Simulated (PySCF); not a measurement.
Molecule: `C1=CC(C(C)=O)=CO1`, C$_{6}$H$_{6}$O$_{2}$.

Geometry:
| atom | x (Å) | y (Å) | z (Å) |
| --- | --- | --- | --- |
| C1 | -2.094 | -0.243 | -0.486 |
| C2 | -1.163 | 0.726 | 0.197 |
| O3 | -1.562 | 1.746 | 0.715 |
| C4 | 0.274 | 0.376 | 0.208 |
| C5 | 0.959 | -0.758 | -0.350 |
| C6 | 2.273 | -0.582 | -0.050 |
| O7 | 2.448 | 0.565 | 0.647 |
| C8 | 1.249 | 1.137 | 0.799 |
| H9 | -2.024 | -1.239 | -0.020 |
| H10 | -1.818 | -0.360 | -1.546 |
| H11 | -3.124 | 0.129 | -0.412 |
| H12 | 0.528 | -1.590 | -0.902 |
| H13 | 3.171 | -1.160 | -0.253 |
| H14 | 1.206 | 2.078 | 1.342 |

Geometry PBE0-D3(BJ)/def2-SVP throughout; GIAO in PySCF 2.14.0 with density-fitted response routines, gas phase, one conformer, non-relativistic; equivalent atoms averaged; functional PBE0.

For orientation, def2-SVP gives these shifts δ (against TMS, H2O at the same level): C8 143.2, C6 137.7, C4 126.2, C5 108.6, C1 27.6, O3 609.3, H14 7.77, H13 6.95, H12 6.54 ppm.

A run gave: C8 152.0, C6 146.8, C4 131.1, C5 115.0, C1 30.0, O3 638.7, H14 8.11, H13 7.32, H12 6.68 ppm (shifts δ (against TMS, H2O at the same level)).

Which basis set was used in that run?
A. pcSseg-0
B. 6-311+G(2d,p)
C. aug-cc-pVDZ
D. pcSseg-1

## Answers

D. O3 tells them apart best: pcSseg-1 gives 638.7, aug-cc-pVDZ gives 572.8, pcSseg-0 gives 727.6, 6-311+G(2d,p) gives 601.4 ppm.

Wall times with 14 atoms in the input: PBE0/pcSseg-0 NMR shielding, 5.5 s; PBE0/def2-SVP NMR shielding, 10 s; PBE0/pcSseg-1 NMR shielding, 20 s; PBE0/aug-cc-pVDZ NMR shielding, 25 s; PBE0/6-311+G(2d,p) NMR shielding, 32 s. They ran on one thread (processor not recorded). The times give a sense of scale, and aren't a controlled comparison.
